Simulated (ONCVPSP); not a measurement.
# U, ONCV: configuration errors across variants

| Quantity | Value |
| --- | --- |
| Element | U |
| Generator | ONCVPSP 4.0.1 |
| Type | optimised norm-conserving Vanderbilt (ONCV) |
| Functional | Wu-Cohen |
| Relativity | scalar-relativistic |
| Frozen core | [Xe] 4f14 5d10 |
| Valence charge | 14 |
| Reference configuration | 5f3 6s2 6p6 6d1 7s2 |
| Partial waves | 6s+7s: rc 2.75 bohr, ncon 4, nbas 8, qcut 5.5 1/bohr, 2 projectors; 6p: rc 2.30 bohr, ncon 4, nbas 8, qcut 6.4 1/bohr, 3 projectors, debl 2.1 Ha; 6d: rc 2.90 bohr, ncon 4, nbas 8, qcut 3.4 1/bohr, 2 projectors, debl 2.9 Ha; 5f: rc 1.25 bohr, ncon 5, nbas 9, qcut 8 1/bohr, 3 projectors, debl 3 Ha |
| Local potential | polynomial inside 0.95 bohr (lpopt 5, dvloc0 6 Ha) |
| Core correction | none |

All-electron excitation energies from the reference (eV): (1) 5f3 6s2 6p6 6d1 7s1 6.744; (2) 5f3 6s2 6p6 6d1 7s0 18.730; (3) 5f2 6s2 6p6 6d1 7s2 8.499.

3 further variants failed, have other tests or another functional or relativity, and are left out.

A true bound ghost makes a file unfit for plane-wave use even where its test errors are small: the radial tests pick states by their node count and pass the ghost by.

Errors AE − PS in meV (a dash: test not solved or not reliable):

| change | (1) | (2) | (3) | bound ghosts | GHOST(+) flags above zero |
| --- | --- | --- | --- | --- | --- |
| base | -4.3 | -12 | +57 | s, p, f | d |
| d: qcut 2 | -4.0 | -11 | +41 | s, p, f | d |
| s: qcut 4 | -4.5 | -14 | +74 | s, p, f | d |
| local potential polynomial inside 1.05 bohr (lpopt 5, dvloc0 0 Ha) | -4.3 | -12 | +57 | s, p | d, f |
| p: ncon 3, nbas 7 | -4.3 | -12 | +59 | s, p, f | d |
| f: debl 1.25 | -4.3 | -12 | +57 | s, p, f | d, f |
| f: nproj 1 | -4.3 | -12 | +57 | s, p, f | d |

Task: Give the same row for: all radii scaled by about 1.24 (s 3.42, p 2.86, d 3.60, f 1.56 bohr); local potential polynomial inside 1.18 bohr (lpopt 5, dvloc0 6 Ha).

Result: -4.7, -15, +87; bound ghosts: s; GHOST(+) flags above zero: p, d, f.

Timing: 8 timed runs behind this took 5.5 to 7.5 s of wall time each (median 6.8 s), on one thread (processor not recorded).
